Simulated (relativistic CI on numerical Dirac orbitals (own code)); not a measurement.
Computed by Dirac-Coulomb-Breit CI, separate exchange-only KLI orbitals for each configuration, model QED (radiative potential, 1s self-energy scaled to tabulated hydrogen-like ionisation energies), valence Slater integrals scaled by 0.85, P86 correlation energy added to each configuration (own radial code, finite nucleus).

CI space (outside the closed core [Xe] 4f14 5d10): 6s2 6p4, 6s2 6p3 7s, 6s2 6p3 6d, 6s2 6p3 8s, 6s 6p5, 6s2 6p3 7p, 6s2 6p3 8p, 6s2 6p3 7d, 6s2 6p2 6d2, 6s2 6p3 5f, 6s2 6p3 9s, 6s2 6p3 9p, 6s2 6p3 8d, 6s2 6p3 6f, 6s2 6p3 5g, 6s2 6p3 9d. Levels of other configurations are missing.

For a near-neutral ion this model can misplace configurations by up to about 10,000 cm⁻¹ (more where the count of f electrons changes) and terms by 10 to 25 % of their spread. Rates follow the energies as ν³ (E1, M1) or ν⁵ (E2), so they and the lifetimes can be off by large factors. The fine structure of a lone outer electron comes out too small, for d and f at times inverted, and misplaced configurations move strength between like terms. 4 of the 5 excited levels that our extract of the measured tables holds in this range could be paired (the sources list more); they are missed by 520 cm⁻¹ on average and 1099 at most, and levels without a partner can miss by more. Some levels of the ground configuration have no partner and can miss by 10 % or more.

Outline of the computed level scheme of Po I. Lowest level of each configuration: 6s2 6p4 3P_2 at 0.0000 eV; 6s2 6p3 7s 5S°_2 at 4.9149 eV; 6s2 6p3 7p 5P_1 at 6.1108 eV; 6s2 6p3 6d 3D°_2 at 6.5166 eV; 6s2 6p3 8s 5S°_2 at 6.9307 eV; 6s2 6p3 8p 5P_1 at 7.3479 eV; 6s2 6p3 7d 3D°_2 at 7.4397 eV; 6s2 6p3 5f 5F_4 at 7.5350 eV.

Some strong electric-dipole decays among the lowest 45 levels: 6s2 6p3 7s 3S°_1 → 6s2 6p4 3P_2 (3.3e+08 s⁻¹); 6s2 6p3 6d 3D°_3 → 6s2 6p4 3P_2 (3.0e+08 s⁻¹); 6s2 6p3 6d 3D°_2 → 6s2 6p4 3P_2 (2.0e+08 s⁻¹); 6s2 6p3 7s 3D°_2 → 6s2 6p4 3P_2 (2.0e+08 s⁻¹); 6s2 6p3 7s 3D°_1 → 6s2 6p4 3P_1 (1.9e+08 s⁻¹); 6s2 6p3 6d 3D°_1 → 6s2 6p4 3P_0 (1.2e+08 s⁻¹); 6s2 6p3 8s 3S°_1 → 6s2 6p4 3P_2 (1.2e+08 s⁻¹); 6s2 6p3 7s 5S°_2 → 6s2 6p4 3P_2 (1.1e+08 s⁻¹).

Rates of lines that live on the mixing of spin multiplicities can be off by large factors.

LS names give the leading component of a level, which can be under half, so a name can repeat, a term be missing and a line seem to break the LS rules.

A run of the calculation behind this took 2.7 s (wall time) on one thread of Arm Neoverse V2. The host was shared, so the time is rough.
